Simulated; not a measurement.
Reactions of C3H10GeO4 (`C[O][Ge]([OH])([O]C)[O]C`).

Isolated molecules relaxed with PBE0-D4/def2-TZVP; ΔE leaves out vibrations. CCSD(T)/CBS is the MP2 limit (def2-TZVPP, def2-QZVPP) plus CCSD(T) − MP2 in def2-TZVPP, frozen cores. This one scheme is used for every species, atoms too. DFT in def2-TZVPP. B3LYP here is the variant with VWN-RPA as its local correlation; programs differ in this. No spin–orbit coupling; open shells (•) take unrestricted orbitals. Spin–orbit coupling would lower the free atoms: a little for C, O; clearly for Ge. Elements past krypton have def2 core potentials. For Ge, Se, Te outer-core shells are correlated without core-valence functions, so the limit isn't a true one: a few kJ/mol of doubt a bond, and 10 to 20 or more in all where bonds break to atoms. Scalar relativity is left out up to krypton. Each species was taken in one conformer, which may not be the lowest.

```csv
reaction,CCSD(T)/CBS(def2) (kcal/mol)
`C[O][Ge]([OH])([O]C)[O]C` + CH₃NH₂ → `C[NH][Ge]([O]C)([O]C)[O]C` + H₂O,?
`C[O][Ge]([OH])([O]C)[O]C` → `C[O][GeH]([OH])[O]C` + `C=O`,35.1
`C[O][Ge]([OH])([O]C)[O]C` + `C1[SiH2][SiH2]1` → `C[O][GeH]([OH])[O]C` + `COC1[SiH2][SiH2]1`,34.6
`C[O][Ge]([OH])([O]C)[O]C` + H₂ → `C[O][GeH]([OH])[O]C` + CH₃OH,5.2
`C[O][Ge]([OH])([O]C)[O]C` + `Cl[SiH](Cl)Cl` → `C[O][Ge]([O]C)([O]C)[Si](Cl)(Cl)Cl` + H₂O,?
`C[O][Ge]([OH])([O]C)[O]C` + `CNC[TeH]` → `C[NH][Ge]([O]C)([O]C)[O]C` + `OC[TeH]`,11.2
`C[O][Ge]([OH])([O]C)[O]C` → 3 C• + Ge• + 10 H• + 4 O•,1653.2
`C[O][Ge]([OH])([O]C)[O]C` + CH₃OH → `C[O][Ge]([O]C)([O]C)[O]C` + H₂O,-1.0
`C[O][Ge]([OH])([O]C)[O]C` + `N=CCO` → `C[O][GeH]([OH])[O]C` + `COC(O)C=N`,17.7
`C[O][Ge]([OH])([O]C)[O]C` + `C[SeH]` → `C[O][Ge]([O]C)([O]C)[Se]C` + H₂O,?
```

(1) Fill in the missing values. (Estimate.)

Largest T1 diagnostic: 0.015, for `C=O`.

## Answers

(1) Computed: `C[O][Ge]([OH])([O]C)[O]C` + CH₃NH₂ → `C[NH][Ge]([O]C)([O]C)[O]C` + H₂O: +3.8 kcal/mol; `C[O][Ge]([OH])([O]C)[O]C` + `Cl[SiH](Cl)Cl` → `C[O][Ge]([O]C)([O]C)[Si](Cl)(Cl)Cl` + H₂O: +7.1 kcal/mol; `C[O][Ge]([OH])([O]C)[O]C` + `C[SeH]` → `C[O][Ge]([O]C)([O]C)[Se]C` + H₂O: -7.8 kcal/mol.

Wall times of runs on species here (2 to 22 atoms): PBE0-D4/def2-TZVPP single point (19 runs), 0.05 to 6 s each on 2 to 6 threads, plus one NVIDIA H100 GPU for 6 of the runs; MP2/def2-QZVPP single point (14 runs), 4.6 to 27 s each on 2 to 6 threads, plus one NVIDIA H100 GPU for 6 of the runs; PBE0-D4/def2-TZVP relaxation (19 runs), 0.15 to 70 s each on 2 to 6 threads, plus one NVIDIA H100 GPU for 6 of the runs; PBE0-D4/def2-TZVP vibrational analysis (12 runs), 0.15 s to 3 min each on 2 to 4 threads. They ran on various AMD EPYC, Arm Neoverse and Intel Xeon processors (where recorded). Some hosts and some GPUs were shared, and the program was a development build.
